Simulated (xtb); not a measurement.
xtb input (GFN2-xTB):

```bash
xtb mol.xyz --gfn 2 --ohess tight --chrg -1 --uhf 1
```
mol.xyz:
```
4

Si     0.01006806     0.07170513     0.02299803
O     -0.25144109     1.55699944    -0.01868268
H     -1.01604025    -0.97838859     0.01529323
H      1.28814352    -0.55861275     0.01198028
```

Output:

```
-----------------------------------------------------------
     |                   =====================                   |
     |                           x T B                           |
     |                   =====================                   |
     |                         S. Grimme                         |
     |          Mulliken Center for Theoretical Chemistry        |
     |                    University of Bonn                     |
      -----------------------------------------------------------

   xtb is free software: you can redistribute it and/or modify it under
   the terms of the GNU Lesser General Public License as published by
   the Free Software Foundation, either version 3 of the License, or
   (at your option) any later version.

   xtb is distributed in the hope that it will be useful,
   but WITHOUT ANY WARRANTY; without even the implied warranty of
   MERCHANTABILITY or FITNESS FOR A PARTICULAR PURPOSE.  See the
   GNU Lesser General Public License for more details.

   Cite this work as:
   * C. Bannwarth, E. Caldeweyher, S. Ehlert, A. Hansen, P. Pracht,
     J. Seibert, S. Spicher, S. Grimme, WIREs Comput. Mol. Sci., 2020, 11,
     e01493. DOI: 10.1002/wcms.1493

   for GFN2-xTB:
   * C. Bannwarth, S. Ehlert and S. Grimme., J. Chem. Theory Comput., 2019,
     15, 1652-1671. DOI: 10.1021/acs.jctc.8b01176
   for GFN1-xTB:
   * S. Grimme, C. Bannwarth, P. Shushkov, J. Chem. Theory Comput., 2017,
     13, 1989-2009. DOI: 10.1021/acs.jctc.7b00118
   for GFN0-xTB:
   * P. Pracht, E. Caldeweyher, S. Ehlert, S. Grimme, ChemRxiv, 2019, preprint.
     DOI: 10.26434/chemrxiv.8326202.v1
   for GFN-FF:
   * S. Spicher and S. Grimme, Angew. Chem. Int. Ed., 2020, 59, 15665-15673.
     DOI: 10.1002/anie.202004239

   for ALPB and GBSA implicit solvation:
   * S. Ehlert, M. Stahn, S. Spicher, S. Grimme, J. Chem. Theory Comput.,
     2021, 17, 4250-4261. DOI: 10.1021/acs.jctc.1c00471

   for ddCOSMO and CPCM-X implicit solvation:
   * M. Stahn, S. Ehlert, S. Grimme, J. Phys. Chem. A,
     2023, XX, XXXX-XXXX. DOI: 10.1021/acs.jpca.3c04382

   for DFT-D4:
   * E. Caldeweyher, C. Bannwarth and S. Grimme, J. Chem. Phys., 2017,
     147, 034112. DOI: 10.1063/1.4993215
   * E. Caldeweyher, S. Ehlert, A. Hansen, H. Neugebauer, S. Spicher,
     C. Bannwarth and S. Grimme, J. Chem. Phys., 2019, 150, 154122.
     DOI: 10.1063/1.5090222
   * E. Caldeweyher, J.-M. Mewes, S. Ehlert and S. Grimme, Phys. Chem. Chem. Phys.
     2020, 22, 8499-8512. DOI: 10.1039/D0CP00502A

   for sTDA-xTB:
   * S. Grimme and C. Bannwarth, J. Chem. Phys., 2016, 145, 054103.
     DOI: 10.1063/1.4959605

   in the mass-spec context:
   * V. Asgeirsson, C. Bauer and S. Grimme, Chem. Sci., 2017, 8, 4879.
[...]

           -------------------------------------------------
          |                Geometry Summary                 |
           -------------------------------------------------

      molecular mass/u    :       46.1007851
   center of mass at/Å    :       -0.0829992       0.5463934       0.0092848
  moments of inertia/u·Å² :        0.2975149E+01   0.2837489E+02   0.3134523E+02
rotational constants/cm⁻¹ :        0.5666146E+01   0.5941038E+00   0.5378054E+00

 * 2 selected distances

     #   Z          #   Z                                           value/Å
     1  14 Si       3   1 H                                       1.4731932 (min)
     1  14 Si       4   1 H                                       1.4732485 (max)

 * 1 distinct bonds (by element types)

   Z      Z             #   av. dist./Å        max./Å        min./Å
   1 H   14 Si          2     1.4732208     1.4732485     1.4731932

           -------------------------------------------------
          |               Frequency Printout                |
           -------------------------------------------------
 projected vibrational frequencies (cm⁻¹)
eigval :       -0.00    -0.00     0.00     0.00     0.00     0.00
eigval :     -739.22   570.61   884.35  1194.84  1981.79  2117.19
 reduced masses (amu)
   1:  3.40   2: 18.27   3: 20.27   4: 22.59   5: 18.08   6: 19.23   7:  5.26   8:  5.69
   9:  1.67  10: 20.17  11:  2.11  12:  1.56
 IR intensities (km·mol⁻¹)
   1:  0.13   2:  3.41   3: 13.14   4: 21.35   5: 20.26   6:  9.27   7:151.80   8:191.17
   9:192.05  10:302.62  11:******  12:324.53
 Raman intensities (Ä⁴*amu⁻¹)
   1:  0.00   2:  0.00   3:  0.00   4:  0.00   5:  0.00   6:  0.00   7:  0.00   8:  0.00
   9:  0.00  10:  0.00  11:  0.00  12:  0.00
 output can be read by thermo (or use thermo option).
 writing <g98.out> molden fake output.
 recommended (thermochemical) frequency scaling factor: 1.0
           -------------------------------------------------
          |             Thermodynamic Functions             |
           -------------------------------------------------

c2v symmetry found (for desy threshold:  0.10E+00) used in thermo

          ...................................................
          :                      SETUP                      :
          :.................................................:
          :  # frequencies                           5      :
          :  # imaginary freq.                       1      :
          :  linear?                             false      :
          :  only rotor calc.                    false      :
          :  symmetry                              c2v      :
          :  rotational number                       2      :
          :  scaling factor                  1.0000000      :
          :  rotor cutoff                   50.0000000 cm⁻¹ :
          :  imag. cutoff                  -20.0000000 cm⁻¹ :
          :.................................................:

    mode    ω/cm⁻¹     T·S(HO)/kcal·mol⁻¹    T·S(FR)/kcal·mol⁻¹   T·S(vib)
   ------------------------------------------------------------------------
   ------------------------------------------------------------------------
Note: The following floating-point exceptions are signalling: IEEE_DENORMAL
normal termination of xtb

   temp. (K)  partition function   enthalpy   heat capacity  entropy
                                   cal/mol     cal/K/mol   cal/K/mol   J/K/mol
 298.15  VIB   1.09                  158.294      1.845      0.696
         ROT  0.196E+04              888.752      2.981     18.051
         INT  0.214E+04             1047.046      4.826     18.747
         TR   0.303E+27             1481.254      4.968     37.393
         TOT                        2528.3002     9.7943    56.1397   234.8886

       T/K    H(0)-H(T)+PV         H(T)/Eh          T*S/Eh         G(T)/Eh
   ------------------------------------------------------------------------
    298.15    0.402910E-02    0.194039E-01    0.266738E-01   -0.726985E-02
   ------------------------------------------------------------------------

         :::::::::::::::::::::::::::::::::::::::::::::::::::::
         ::                  THERMODYNAMIC                  ::
         :::::::::::::::::::::::::::::::::::::::::::::::::::::
         :: total free energy          -6.983479424130 Eh   ::
         ::.................................................::
         :: total energy               -6.976209570634 Eh   ::
         :: zero point energy           0.015374837391 Eh   ::
         :: G(RRHO) w/o ZPVE           -0.022644690887 Eh   ::
         :: G(RRHO) contrib.           -0.007269853496 Eh   ::
         :::::::::::::::::::::::::::::::::::::::::::::::::::::
imag cut-off (cm-1) :    5.00
 found            1  significant imaginary frequency
 writing imag mode distorted coords to xtbhess.xyz
 for further optimization.

optimized geometry written to: xtbopt.xyz

           -------------------------------------------------
          | TOTAL ENERGY               -6.976209570634 Eh   |
          | TOTAL ENTHALPY             -6.956805630394 Eh   |
          | TOTAL FREE ENERGY          -6.983479424130 Eh   |
          | GRADIENT NORM               0.004485117460 Eh/α |
          | HOMO-LUMO GAP               2.755558560598 eV   |
           -------------------------------------------------
########################################################################
[WARNING] Runtime exception occurred
-1- hessian_numhess: Hessian on incompletely optimized geometry!
########################################################################

------------------------------------------------------------------------
------------------------------------------------------------------------
 total:
 SCF:
 ANC optimizer:
 analytical hessian:
```
